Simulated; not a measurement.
Initial-state core-level shifts of the seaborgium ion Sg2+ when its valence configuration changes from [Rn] 5f14 6d3 7s1. Calculated with a radial shooting solver on a logarithmic mesh with Libxc functionals: Dirac Kohn-Sham, LDA (Slater exchange, Perdew-Wang correlation), spin-unpolarised, spherical densities, finite nucleus; open shells fill j = l - 1/2 first; Fermi nuclear charge, rms radius 5.97 fm (estimated from 0.836 A^(1/3) + 0.57 fm). Shifts are changes of the shell-averaged eigenvalues in eV (positive: less bound); the change of the density at the nucleus, which sets a Mossbauer isomer shift, is in e/bohr^3, on a base of 2.043e+07.

valence,2p,3s,5s,6p,density at nucleus
5f13 6d3 7s1 7p1,-10.472,-11.071,-10.613,-6.048,+735
5f14 6d2.5 7s1.5,-1.116,-1.097,-1.089,-0.984,+517
5f14 6d2 7s2,-2.265,-2.225,-2.208,-1.988,+1059
5f13 6d2.5 7s1.5 7p1,-11.702,-12.276,-11.802,-7.090,+1323
5f12 6d3 7s1 7p2,-21.382,-22.632,-21.576,-12.104,+1551
5f13.5 6d3 7s1 7p0.5,-5.179,-5.471,-5.260,-3.021,+357
5f14 6d2 7s1 7p1,-3.337,-3.301,-3.286,-3.002,+241
5f13 6d3 7s2,-9.419,-10.011,-9.552,-5.050,+1596
5f13 6d4 7s1,-7.047,-7.681,-7.248,-3.002,+480

Run times: 10 timed runs behind this took 0.2 to 0.21 s of wall time each (median 0.21 s), on one thread (processor not recorded).
